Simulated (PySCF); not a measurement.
An unknown gives this computed stick spectrum. Method used: TDDFT PBE0/def2-SVPD, vertical, gas phase, core orbitals frozen in the response in PySCF. Geometries: GFN2-xTB, one conformer each.

```
state  λ (nm)       f
   S1   214.8   0.075
   S2   205.4   0.101
   S3   201.9   0.038
   S4   182.3   0.022
   S5   175.2  0.0032
   S6   172.4   0.030
```

**Question.** Which structure fits? All have the formula C6H8O2S.
A. `O=CO[C@@H]1CCC(=S)C1`
B. `C=C[C@H]1C=CS(=O)(=O)C1`
C. `C=COC(=O)CC(C)=S`

**Answer.** B. Its S1, at 5.77 eV, is the highest among the candidates; the nearest of the others has S1 at 2.50 eV. S1 is HOMO→LUMO (61%), HOMO-2→LUMO (28%). Löwdin shares by element: HOMO carbon 59% or more, oxygen 10% or more (atoms not listed hold the other 31%); LUMO carbon 71% or more (atoms not listed hold the other 29%). At the same level the other candidates give, for their lowest levels:
- `O=CO[C@@H]1CCC(=S)C1`: 502 nm (f 0.000); 226 nm (f 0.038); 224 nm (f 0.187); 222 nm (f 0.011); 214 nm (f 0.028); T1 2.01 eV; HOMO -6.45, LUMO -2.23 eV
- `C=COC(=O)CC(C)=S`: 496 nm (f 0.000); 264 nm (f 0.025); 255 nm (f 0.003); 247 nm (f 0.101); 210 nm (f 0.130); T1 2.01 eV; HOMO -6.55, LUMO -2.32 eV
Triplets come from the Tamm–Dancoff approximation.

Cost: 3 timed runs behind this (TDDFT PBE0/def2-SVPD; inputs of 17 atoms) took 40 to 68 s of wall time each, on one thread of Arm Neoverse V1 or Intel Xeon 6975P-C. The hosts were shared with other jobs.
